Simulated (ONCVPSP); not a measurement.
**PBE ONCV dataset for Pb (Z = 82), scalar-relativistic all-electron reference.**

ONCVPSP 4.0.1 was run on this input:

```
# ATOM AND REFERENCE CONFIGURATION
# atsym  z   nc   nv     iexc    psfile
  Pb 82.00   12    3        4      upf
#
#   n    l    f
    1    0    2.00
    2    0    2.00
    2    1    6.00
    3    0    2.00
    3    1    6.00
    3    2   10.00
    4    0    2.00
    4    1    6.00
    4    2   10.00
    4    3   14.00
    5    0    2.00
    5    1    6.00
    5    2   10.00
    6    0    2.00
    6    1    1.00
#
# PSEUDOPOTENTIAL AND OPTIMIZATION
# lmax
    2
#
#   l,   rc,      ep,       ncon, nbas, qcut
    0    1.55    0.00    4    8    3.30
    1    2.40    0.00    5    8    3.40
    2    1.40    0.00    4    8    5.80
#
# LOCAL POTENTIAL
# lloc, lpopt,  rc(5),   dvloc0
    2    5    1.40    0.00
#
# VANDERBILT-KLEINMAN-BYLANDER PROJECTORs
# l, nproj, debl
    0    1    1.90
    1    1    2.20
    2    0    1.40
#
# MODEL CORE CHARGE
# icmod, fcfact, rcfact
    3    5.25    1.65
#
# LOG DERIVATIVE ANALYSIS
# epsh1, epsh2, depsh
   -3.00    5.00    0.02
#
# OUTPUT GRID
# rlmax, drl
    6.00    0.01
#
# TEST CONFIGURATIONS
# ncnf
    4
# nvcnf
#   n    l    f
    3
    5    2   10.00
    6    0    2.00
    6    1    2.00
#
    3
    5    2   10.00
    6    0    2.00
    6    1    0.00
#
    3
    5    2   10.00
    6    0    1.00
    6    1    0.00
#
    3
    5    2    9.00
    6    0    2.00
    6    1    3.00
#
```

Command:

```bash
oncvpsp.x < Pb.dat > Pb.out
```

Output (shortened: citation, most of the input echo, consistency checks and plot data are left out):

```
ONCVPSP  (Optimized Norm-Conservinng Vanderbilt PSeudopotential)
scalar-relativistic version 4.0.1

#   n    l    f        energy (Ha)
    1    0    2.00    -3.2393189E+03
    2    0    2.00    -5.7961224E+02
    2    1    6.00    -4.9710609E+02
    3    0    2.00    -1.3935262E+02
    3    1    6.00    -1.1570125E+02
    3    2   10.00    -9.1608007E+01
    4    0    2.00    -3.1769844E+01
    4    1    6.00    -2.4020863E+01
    4    2   10.00    -1.5059869E+01
    4    3   14.00    -5.1668921E+00
    5    0    2.00    -5.5808346E+00
    5    1    6.00    -3.4375247E+00
    5    2   10.00    -1.0603104E+00
    6    0    2.00    -7.0661687E-01
    6    1    1.00    -3.6222222E-01

Reference configufation results
  iterations    20
  all-electron total energy (Ha)   -2.08816658D+04

Begin loop to  construct optimized pseudo wave functions
and semi-local pseudopoentials for all angular momenta

Calculating optimized projector #   1

 for l=   0

    Fraction of norm inside rc  0.156360
    Optimizing pswf for qcut=   3.29 a_B^-1,  ecut=   5.40 Ha

optimize: ERROR ps0norm > uunorm, code will stop
```

The run stopped because the continuity conditions at rc already need more norm inside rc than the all-electron wave has, so norm conservation cannot be met.

The run took about 0.24 s on one core of a shared server CPU.
